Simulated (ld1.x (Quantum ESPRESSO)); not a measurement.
**curium: one change to a TM potential, before and after**

```json
{"Element": "Cm", "Generator": "ld1.x (Quantum ESPRESSO) 7.5", "Type": "norm-conserving Troullier–Martins (Kleinman–Bylander form)", "Functional": "PBEsol", "Relativity": "scalar-relativistic", "Frozen core": "[Rn]", "Valence charge": "10", "Reference configuration": "5f7 6d1 7s1 7p1", "Partial waves": "7s (bound): rc 2.75 bohr; 7p (bound): rc 3.25 bohr; 6d (bound): rc 3.85 bohr; 5f (bound): rc 1.35 bohr", "Local potential": "all-electron potential smoothed inside 3.05 bohr (lloc = -2)", "Core correction": "Bessel-smoothed model core, default radius (core density twice the valence density)"}
```

Change: functional PBE.

Cutoffs: the cutoffs (Ry, on a coarse ladder) from which the occupation-weighted sum of valence levels, in a spherical-Bessel basis at the reference potential, stays within 10 and 1 mRy of its value at 400 Ry; they do not see the model core or the augmentation charge, which bear on the density cutoff. Errors are all-electron minus pseudo energies relative to the spin-unpolarised reference configuration.

Problem. How do hardness, ghosts and transferability respond?

Solution. The potential gets neither clearly harder nor softer (140 Ry and 160 Ry → 140 Ry and 160 Ry); the errors of the 7 common tests hardly move; neither file shows a bound ghost.

| quantity | base | changed |
| --- | --- | --- |
| cutoff, loose | 140 Ry | 140 Ry |
| cutoff, tight | 160 Ry | 160 Ry |
| bound ghosts | none | none |
| error for 5f7 6d1 7s2 7p0, meV [ΔE -3.59 → -3.55 eV] | -3.4 | -3.0 |
| error for 5f7 6d1 7s1 7p0, meV [ΔE 3.59 → 3.59 eV] | -3.8 | -3.6 |
| error for 5f7 6d1 7s0 7p0, meV [ΔE 16.39 → 16.43 eV] | -37 | -33 |
| error for 5f6 6d2 7s2 7p0, meV [ΔE 2.69 → 2.75 eV] | -499 | -501 |
| error for 5f8 6d0 7s1 7p0, meV [ΔE -0.55 → -0.54 eV] | -588 | -588 |
| error for 5f7 6d2 7s0 7p0, meV [ΔE 5.73 → 5.75 eV] | -34 | -34 |
| error for 5f7 6d1 7s0 7p1, meV [ΔE 8.10 → 8.07 eV] | +3.1 | +3.3 |
| s: phases at 4.18 bohr within 0.05 rad from the reference energy up to (Ry; the scan ends near 5) | 0.3 | 0.3 |
| p: phases at 4.18 bohr within 0.05 rad from the reference energy up to (Ry; the scan ends near 5) | 0.1 | 0.1 |
| d: phases at 4.18 bohr within 0.05 rad from the reference energy up to (Ry; the scan ends near 5) | 0.9 | 0.9 |
| f: phases at 4.18 bohr within 0.05 rad from the reference energy up to (Ry; the scan ends near 5) | 0.4 | 0.4 |

Time and hardware: of two timed runs behind this, the shorter took 3 s of wall time and the longer 4.4 s, on one thread (processor not recorded).
